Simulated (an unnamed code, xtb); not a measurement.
One start, two levels: C2H10Ge2 (intended: SMILES [CH3][GeH]([CH3])[GeH3]), flat 2D drawing with 0.05 A of noise.

```xyz
14

C     -1.3973     0.3375     0.4593
Ge     0.5657    -0.0736    -0.1481
C      0.3676     1.4349    -1.5706
Ge     0.6540    -1.6931     1.2201
H     -1.5835     1.1599    -0.3211
H     -1.4970    -0.4591     1.0923
H     -2.5619     0.4875     0.6493
H      2.1097    -0.4152    -0.6178
H     -0.5584     1.7328    -1.3705
H      1.5424     1.2918    -1.9709
H      0.4512     2.2874    -2.3716
H      2.1154    -1.9114     0.9000
H     -0.8698    -1.4252     1.7319
H      0.6618    -2.7543     2.3176
```
Charge 0, spin multiplicity 1.

With GFN2-xTB as run in xtb the first stationary point (minimum of the loosely bound pieces) lies 1102.2 kJ/mol below the start; it ends as a complex of C2H8Ge2 + H2 (closest contact Ge2···H12 2.8 Å), SMILES [CH3][Ge]([CH3])=[GeH2].[H][H]; point group C1.

Q: What does B3LYP (VWN5)-D3(BJ)/def2-TZVP, restricted as run in the unnamed code give from the same start?

A: A different structure: the first stationary point (minimum) lies 1459.0 kJ/mol below the start; the intended bonds are there; point group Cs.
Bond lengths (Å): C1–Ge2 1.973, C1–H5 1.091, C1–H6 1.090, C1–H7 1.090, Ge2–C3 1.973, Ge2–Ge4 2.441, Ge2–H8 1.548, C3–H9 1.090, C3–H10 1.090, C3–H11 1.091, Ge4–H12 1.542, Ge4–H13 1.542, Ge4–H14 1.544; angles (°): Ge2–C1–H5 110.0, Ge2–C1–H6 110.1, Ge2–C1–H7 110.7, H5–C1–H6 108.7, H5–C1–H7 108.7, H6–C1–H7 108.7, C1–Ge2–C3 109.7, C1–Ge2–Ge4 110.1, C1–Ge2–H8 109.0, C3–Ge2–Ge4 110.1, C3–Ge2–H8 109.0, Ge4–Ge2–H8 108.9, Ge2–C3–H9 110.1, Ge2–C3–H10 110.7 (the first ones only). GFN2-xTB: Distances between the pieces and their soft modes are only loosely converged. Bonds are judged by distance (1.2 times the sum of covalent radii, 1.32 for bridging hydrogen, 1.5 where pieces are held stiffly; atoms across a flat four-ring of two O, N, S or halogen bridges, and doubly bridged s-block atoms, are not joined).
